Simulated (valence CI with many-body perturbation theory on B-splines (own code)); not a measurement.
Ac⁷⁺: calculated level list

Computed by valence CI with perturbative core correlation (CI+MBPT): four valence electrons over a frozen Dirac-Fock core [Xe] 4f14 5d10, a basis of 9 s, 9 p, 8 d, 6 f, 3 g, 1 h functions for each j, with the one-electron correlation potential Σ1, the two-electron term Σ2, the three-electron term Σ3, Breit, model QED; selected CI, second order for the rest, scaled by the run's own slope (own B-spline code, finite nucleus).

No measured levels were compared; by estimate levels hold to about 250 cm⁻¹ or 0.2 % of their energy and the worst to 1 %, as in measured heavy ions of charge 2 to 7; those with d or f electrons hold less well.

Levels 1 to 35 of 35, with energies above the lowest level, (6s^2 6p1/2^2) J=0. "Leading %" is the weight of the configuration and term that name the level; weights of strongly mixed levels are sums over their largest components and can fall short, so below about 35 % the name and the second component can differ from the true leading terms, or belong to a minority configuration. In the jj column 3d3/2^4 stands for four electrons in 3d with j = 3/2. Lifetimes count E1, E2, E3, M1 and M2 decay at the calculated energies, and are blank where another channel may lead or the interval is too uncertain; long ones can be off by a factor of two.

```csv
No.,Configuration,Term,J,E (cm⁻¹),Leading %,Leading jj,Lifetime,Second component
1,6s2 6p2,3P,0,0,74,6s^2 6p1/2^2 (98 %),,25 % 6s2 6p2 1S
2,6s2 6p2,3P,1,62710,98,6s^2 6p1/2 6p3/2 (98 %),309 μs,
3,6s2 6p2,1D,2,69292,59,6s^2 6p1/2 6p3/2 (97 %),4.58 ms,39 % 6s2 6p2 3P
4,6s2 6p2,3P,2,137660,59,6s^2 6p3/2^2 (96 %),140 μs,38 % 6s2 6p2 1D
5,6s2 6p2,1S,0,154790,73,6s^2 6p3/2^2 (96 %),83.3 μs,25 % 6s2 6p2 3P
6,5f 6s2 6p,3G,3,187430,69,5f5/2 6s^2 6p1/2 (98 %),905 μs,22 % 5f 6s2 6p 1F
7,5f 6s2 6p,3D,3,195830,45,5f7/2 6s^2 6p1/2 (98 %),140 μs,34 % 5f 6s2 6p 3F
8,6s 6p3,5S°,2,196860,45,6s 6p1/2^2 6p3/2 (89 %),1.50 ns,36 % 6s 6p3 3P°
9,5f 6s2 6p,3F,2,197030,56,5f5/2 6s^2 6p1/2 (95 %),20.8 μs,21 % 5f 6s2 6p 1D
10,5f 6s2 6p,3G,4,198230,47,5f7/2 6s^2 6p1/2 (97 %),199 μs,29 % 5f 6s2 6p 3F
11,6s 6p3,3D°,1,218360,46,6s 6p1/2^2 6p3/2 (84 %),135 ps,20 % 6s 6p3 3P°
12,6s 6p3,3D°,2,252550,41,6s 6p1/2 6p3/2^2 (78 %),10.5 ns,35 % 6s 6p3 5S°
13,6s2 6p 6d,3F°,2,255180,63,6s^2 6p1/2 6d3/2 (90 %),1.31 ns,24 % 6s2 6p 6d 1D°
14,5f 6s2 6p,1F,3,256720,39,5f5/2 6s^2 6p3/2 (90 %),12.2 μs,32 % 5f 6s2 6p 3F
15,5f 6s2 6p,3F,4,260640,55,5f7/2 6s^2 6p3/2 (52 %),50.9 μs,42 % 5f 6s2 6p 3G
16,5f 6s2 6p,3G,5,263820,98,5f7/2 6s^2 6p3/2 (98 %),321 μs,
17,5f 6s2 6p,3D,2,264050,55,5f5/2 6s^2 6p3/2 (95 %),13.3 μs,36 % 5f 6s2 6p 3F
18,6s 6p3,3D°,3,264200,65,6s 6p1/2 6p3/2^2 (65 %),1.30 ns,16 % 6s2 6p 6d 3D°
19,5f 6s2 6p,3D,3,265290,52,5f7/2 6s^2 6p3/2 (90 %),2.75 μs,26 % 5f 6s2 6p 3F
20,5f 6s2 6p,3D,1,267710,98,5f5/2 6s^2 6p3/2 (98 %),20.2 μs,
21,5f 6s2 6p,1G,4,273120,74,5f5/2 6s^2 6p3/2 (51 %),26.1 μs,14 % 5f 6s2 6p 3F
22,6s2 6p 6d,3D°,1,274210,49,6s^2 6p1/2 6d3/2 (76 %),21.2 ps,18 % 6s2 6p 6d 1P°
23,5f 6s2 6p,1D,2,278880,68,5f7/2 6s^2 6p3/2 (94 %),3.82 μs,23 % 5f 6s2 6p 3D
24,6s2 6p 6d,3P°,2,280950,30,6s^2 6p1/2 6d5/2 (65 %),48.8 ps,21 % 6s 6p3 3D°
25,6s2 6p 6d,3F°,3,281240,48,6s^2 6p1/2 6d5/2 (63 %),71.2 ps,26 % 6s 6p3 3D°
26,6s 6p3,3P°,0,281540,92,6s 6p1/2 6p3/2^2 (92 %),239 ps,5 % 6s2 6p 6d 3P°
27,6s 6p3,3P°,1,289800,39,6s 6p1/2 6p3/2^2 (78 %),63.9 ps,26 % 6s 6p3 3D°
28,6s 6p3,1D°,2,294330,51,6s 6p1/2 6p3/2^2 (63 %),41.1 ps,11 % 6s2 6p 6d 3D°
29,6s 6p3,3S°,1,298220,36,6s 6p1/2 6p3/2^2 (86 %),39.6 ps,24 % 6s 6p3 1P°
30,5f 6s 6p2,5G°,2,321060,52,5f5/2 6s 6p1/2^2 (85 %),887 ps,25 % 5f 6s 6p2 3F°
31,5f 6s 6p2,5G°,3,323390,32,5f5/2 6s 6p1/2^2 (66 %),869 ps,19 % 5f 6s 6p2 3F°
32,6s2 6p 7s,3P°,0,328170,97,6s^2 6p1/2 7s (97 %),43.4 ps,
33,5f 6s 6p2,5D°,4,328250,28,5f7/2 6s 6p1/2^2 (88 %),1.23 ns,21 % 5f 6s 6p2 5F°
34,6s2 6p 7s,3P°,1,329290,63,6s^2 6p1/2 7s (93 %),34.4 ps,30 % 6s2 6p 7s 1P°
35,6s2 6p 6d,1D°,2,334250,28,6s^2 6p3/2 6d5/2 (59 %),1.00 ns,26 % 6s2 6p 6d 3P°
```

The ionisation energy to 6s2 6p 2P°_1/2 of the next ion comes out as 101.03 eV (NIST: 98.9 ± 2.1 eV (theoretical)). All 35 levels together are meant to be complete up to 336310 cm⁻¹.

The calculation behind this took 4.2 min on one thread of Arm Neoverse N1. The host was shared, so the time is rough.
